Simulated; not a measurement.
Values are calculated unless marked as measured or tabulated.
Valence configurations of Cf I (all share [Rn]). Level of theory: Dirac Kohn-Sham, LDA (Slater exchange, Perdew-Wang correlation), spin-unpolarised, spherical densities, finite nucleus; open shells fill j = l - 1/2 first; Fermi nuclear charge, rms radius 5.84 fm (estimated from 0.836 A^(1/3) + 0.57 fm) (a radial shooting solver on a logarithmic mesh with Libxc functionals). Energies are relative to 5f10 7s2; eigenvalues in eV.

[
 {"valence": "5f10 7s2", "E (eV)": "0.000", "e(5f5/2)": "-4.856", "e(5f7/2)": "-3.249", "e(6d3/2)": "-", "e(7p1/2)": "-", "e(7s1/2)": "-4.174"},
 {"valence": "5f9.5 6d0.5 7s2", "E (eV)": "1.349", "e(5f5/2)": "-6.814", "e(5f7/2)": "-5.156", "e(6d3/2)": "-1.766", "e(7p1/2)": "-", "e(7s1/2)": "-4.506"},
 {"valence": "5f10.5 6d0.5 7s1", "E (eV)": "2.429", "e(5f5/2)": "-2.701", "e(5f7/2)": "-1.147", "e(6d3/2)": "-0.666", "e(7p1/2)": "-", "e(7s1/2)": "-3.763"},
 {"valence": "5f10 7s1 7p1", "E (eV)": "2.831", "e(5f5/2)": "-6.107", "e(5f7/2)": "-4.495", "e(6d3/2)": "-", "e(7p1/2)": "-2.017", "e(7s1/2)": "-4.932"},
 {"valence": "5f10 6d1 7s1", "E (eV)": "2.974", "e(5f5/2)": "-4.379", "e(5f7/2)": "-2.775", "e(6d3/2)": "-1.062", "e(7p1/2)": "-", "e(7s1/2)": "-4.063"},
 {"valence": "5f9 7s2 7p1", "E (eV)": "4.319", "e(5f5/2)": "-11.115", "e(5f7/2)": "-9.400", "e(6d3/2)": "-", "e(7p1/2)": "-2.459", "e(7s1/2)": "-5.862"},
 {"valence": "5f10 6d2", "E (eV)": "5.991", "e(5f5/2)": "-4.175", "e(5f7/2)": "-2.573", "e(6d3/2)": "-1.060", "e(7p1/2)": "-", "e(7s1/2)": "-"},
 {"valence": "5f9 6d1 7s1 7p1", "E (eV)": "6.532", "e(5f5/2)": "-9.904", "e(5f7/2)": "-8.195", "e(6d3/2)": "-3.118", "e(7p1/2)": "-2.250", "e(7s1/2)": "-5.461"},
 {"valence": "5f8 6d2 7s2", "E (eV)": "9.665", "e(5f5/2)": "-12.711", "e(5f7/2)": "-10.907", "e(6d3/2)": "-3.153", "e(7p1/2)": "-", "e(7s1/2)": "-5.170"},
 {"valence": "5f8 7s2 7p2", "E (eV)": "14.066", "e(5f5/2)": "-17.808", "e(5f7/2)": "-15.987", "e(6d3/2)": "-", "e(7p1/2)": "-3.360", "e(7s1/2)": "-7.382"}
]

NIST lists [Rn] 5f10 7s2 as the ground configuration; this level of theory agrees among the configurations tried. The energies are those of spherical spin-averaged densities, not of single terms.

Cost: 10 timed runs behind this took 0.27 to 0.66 s of wall time each (median 0.29 s), on one thread (processor not recorded).
